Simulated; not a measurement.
F2H2InN (`[NH2][In]([F])[F]`). Charge 0, multiplicity 1. In takes the def2 core potential.

```xyz
6

N    -0.346   -0.970   -0.666
In    0.061    0.621    0.471
F     0.522    0.524    2.348
F    -0.167    2.454   -0.106
H     0.143   -1.812   -0.392
H    -0.212   -0.817   -1.656
```

Question: What are the harmonic wavenumbers in cm⁻¹ at PBE0-D4/def2-TZVP (finite differences of forces, unscaled)? (Best estimate.)

Answer: The calculation gave: 99, 138, 145, 257, 486, 600, 606, 649, 842, 1554, 3554, 3658.

Question: Is this a minimum?

Answer: Yes, all 12 modes are real.

Question: Give the ideal-gas thermochemistry at 298.15 K and 1 bar (rigid rotor, harmonic oscillator; point group Cs, symmetry number 1).

Answer: Zero-point energy 75.3 kJ/mol; H(298) − E = 93.8 kJ/mol; entropy 336.1 J/(mol·K), of which translation 172.8, rotation 109.5, vibration 53.8; G(298) − E = -6.4 kJ/mol. Modes under 100 cm⁻¹ are hindered rotations or soft bends, so the harmonic entropy is rough.

Wall-clock times of runs on this molecule (6 atoms): PBE0-D4/def2-TZVP relaxation, 20 s; PBE0-D4/def2-TZVP vibrational analysis, 66 s. They ran on 2 threads (processor not recorded). The program was a development build.
